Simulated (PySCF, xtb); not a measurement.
Al(Me)2(OH)(OH2) (C₂H₉AlO₂), SMILES O.[CH3][Al]([CH3])[OH] (of its parts, which are bonded in the computed structure), neutral, multiplicity 1. The values are those of a single conformer.

Harmonic wavenumbers (cm⁻¹) from GFN2-xTB (xtb 6.7.1) at its own minimum, in rising order: 82, 89, 102, 109, 130, 143, 155, 184, 231, 278, 298, 376, 413, 510, 523, 530, 612, 627, 658, 865, 1340, 1351, 1414, 1486, 1494, 1497, 1508, 2920, 2941, 2943, 2951, 2965, 2970, 3554, 3586, 3801.

Question: What does PySCF with B3LYP-D3(BJ)/def2-SVP give at its own minimum? (The exact figures need the calculation; the answer reports its results.)

Answer: 80, 107, 136, 150, 172, 208, 224, 268, 373, 389, 536, 541, 586, 607, 658, 678, 701, 733, 760, 897, 1220, 1222, 1429, 1433, 1437, 1441, 1583, 3001, 3006, 3081, 3083, 3084, 3094, 3435, 3824, 3925. Paired by order, the mean absolute difference is 98 cm⁻¹ and the zero-point energies are 65.2 and 68.8 kcal/mol.
